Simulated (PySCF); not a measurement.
Cl3Sn (SMILES [Cl][Sn]([Cl])[Cl]), doublet, geometry from GFN2-xTB (such geometries of metal compounds can be far from the true shape) (the spin is typed, not shown lowest) (core potentials on Sn).

Here is a job for PySCF.
```python
from pyscf import gto, scf, dft, solvent

mol = gto.Mole()
mol.atom = '''
    Sn    0.08088372    0.39081061    0.24223438
    Cl    2.10459344   -0.58339373   -0.64363244
    Cl   -0.96678190   -1.32529649    1.57887506
    Cl   -1.37570482    0.75924725   -1.64769668
'''
mol.basis = 'def2-svp'
mol.ecp = {'Sn': 'def2-svp'}
mol.spin = 1
mol.verbose = 4
mol.build()

mf = dft.UKS(mol)
mf.xc = 'b3lyp'
mf = mf.PCM()
mf.with_solvent.method = 'IEF-PCM'
mf.with_solvent.eps = 2.3741
mf.kernel()
mf.analyze()
```

Q: What does this run give for the HOMO energy, number of basis functions, nuclear repulsion energy?

A: 
| Item | Result |
|---|---|
| HOMO energy | -7.52 eV |
| number of basis functions | 80 |
| nuclear repulsion energy | 364.6816 Eh |

These values belong to the state on which the SCF converged, which isn't shown to be the lowest.
